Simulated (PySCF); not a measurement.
# From computed data to an observable: chemical shift, span and skew from a shielding tensor

B(H)2(Cl)(HNMe2) (C2H9BClN), SMILES ClB.N(C)C (of its parts, which are bonded in the computed structure), neutral, multiplicity 1. Atoms are numbered in the order given.

```xyz
14

B     -0.4755    -1.0935     0.0000
H     -0.5327    -1.7443    -1.0254
H     -0.5327    -1.7443     1.0254
Cl    -1.7046     0.3213     0.0000
C      1.2969     0.3622     1.2291
N      1.0190    -0.4173     0.0000
C      1.2969     0.3622    -1.2291
H      2.3168     0.7746     1.2075
H      0.5588     1.1713     1.2899
H      1.1694    -0.2939     2.0988
H      1.6359    -1.2342     0.0000
H      2.3168     0.7746    -1.2075
H      0.5588     1.1713    -1.2899
H      1.1694    -0.2939    -2.0988
```

Coordinates come from a B3LYP-D3(BJ)/def2-SVP optimisation. The structure was generated by enumeration; whether it is a known compound was not checked.

GIAO shieldings from PBE/pcSseg-1 (PySCF), non-relativistic, no solvent. The symmetric part of the tensor of C5 has the principal values 104.8, 130.6, 179.8 ppm. The same nucleus in TMS has σ = 182.0 ppm at this level (PySCF, at its B3LYP-D3(BJ)/def2-TZVP geometry). Without spin–orbit terms, shifts of atoms bonded to Cl or Br come out too high.

Task: Work out the isotropic shielding, the ¹³C shift against TMS, the span and the skew.

Result: 
σ(iso) = (σ11 + σ22 + σ33)/3 = 138.4 ppm. δ = σ(ref) − σ(iso) = 182.0 − (138.4) = 43.6 ppm.
Span Ω = σ33 − σ11 = 75.0 ppm. Skew κ = 3(σ(iso) − σ22)/Ω = 0.31. Tumbling in solution averages the tensor to δ; in a static solid the shielding alone would spread this spin-1/2 line over Ω.
